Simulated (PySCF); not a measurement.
# Calculated NMR parameters of [BH3-][PH+](C)C

```
Formula                               : C2H10BP
SMILES                                : [BH3-][PH+](C)C
InChI                                 : InChI=1S/C2H10BP/c1-4(2)3/h4H,1-3H3
Point group of the computed structure : C1
Carbon signals                        : 1
Proton signals                        : 3
```

Structure with atom numbers: `[BH3-:1][PH+:2]([CH3:3])[CH3:4]` (H(Xn): hydrogen on atom n).

Computed data (PySCF 2.14): PBE0-D3(BJ)/def2-TZVP geometry, GIAO B97-2/pcSseg-2 shieldings. One conformer, no solvent, rapidly exchanging positions averaged, relativity neglected.

Chemical shifts δ = σref − σ; $^{1}$H and $^{13}$C vs TMS; $^{31}$P against H3PO4; BF3·OEt2 for $^{11}$B, all at this level.

| carbon | δC, type | δH (multiplicity) | HMBC from (2–3 bonds) | span of the C tensor (ppm) |
| --- | --- | --- | --- | --- |
| C3/C4 | 10.3, CH3 | 1.22 (m) | H(P2), H(C3)/H(C4), H(B1) | 23 |

Other nuclei:
```tsv
atoms	nucleus	environment	δ (ppm)	σ (ppm)
H(P2)	$^{1}$H	hydrogen on a phosphorus bonded to 2 C, B	5.00	26.64
H(B1)	$^{1}$H	hydrogen on a boron bonded to P	0.81	30.82
P2	$^{31}$P	phosphorus bonded to 2 C, B, H	-23.9	341.1
B1	$^{11}$B	boron bonded to P, 3 H	-47.4	147.2
```

1. δC 10.3: methyl carbon bonded to P.
2. δH 5.00: hydrogen on a phosphorus bonded to 2 C, B.
3. δH 1.22: hydrogen on a methyl carbon bonded to P.
4. δH 0.81: hydrogen on a boron bonded to P.

Hydrogens on boron are broadened and split by $^{11}$B (spin 3/2, 80 %) and 10B (spin 3). Splittings by $^{31}$P in the carbon and heteronuclear signals aren't shown, as no couplings were computed. Shifts are as computed. Against solution values, carbons near 30 ppm lie about +3 ppm off and those near 130 ppm about +7 ppm. Of 1211 compounds with measured shifts, 218 miss one by over three times the rms of a fit or turn the order of signals round; such compounds aren't used in these exercises. Experimental scales use liquid or dissolved standards, which lie at an offset from isolated H3PO4. Multiplicities follow the n + 1 count of equivalent neighbours, as no J values were calculated; m marks all less simple cases, F and P coupling included.

Run time: the B97-2/pcSseg-2 NMR shielding run behind this (14 atoms in its input) took 29 s (wall time) on one thread of Arm Neoverse V1, with a peak memory of 1.2 GiB. The host was shared, so the time is rough.
